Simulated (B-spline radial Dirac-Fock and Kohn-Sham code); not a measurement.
# X-ray scattering factor of Md¹⁷⁺

System: mendelevium as Md¹⁷⁺ in the configuration [Xe] 4f14 5d10 5f4 6s2.

Method: Dirac-Fock orbitals of the configuration average with a finite nucleus. Computed with a radial finite-basis atomic code. f₀ is the Fourier transform of the spherical electron density, S the Waller-Hartree incoherent function, and s = sin θ/λ.

```csv
s (Å⁻¹),f₀,S
0,84.000,0.000
0.05,83.675,0.308
0.06,83.532,0.441
0.08,83.172,0.774
0.1,82.715,1.191
0.13,81.854,1.954
0.16,80.796,2.855
0.2,79.113,4.212
0.26,76.104,6.433
0.33,72.078,9.080
0.42,66.521,12.351
0.53,59.818,16.128
0.68,51.759,21.045
0.86,44.201,26.510
1.1,36.922,32.976
1.4,30.248,39.685
1.78,23.708,45.947
2.26,17.985,52.010
2.88,14.098,58.468
3.66,11.445,64.594
4.66,8.570,69.562
5.93,6.087,73.503
7.55,4.730,76.709
```

f₀ starts at the number of electrons, 84, and has fallen to half at s ≈ 0.93 Å⁻¹. The sum of ⟨r²⟩ over the electrons is 17.74 bohr².
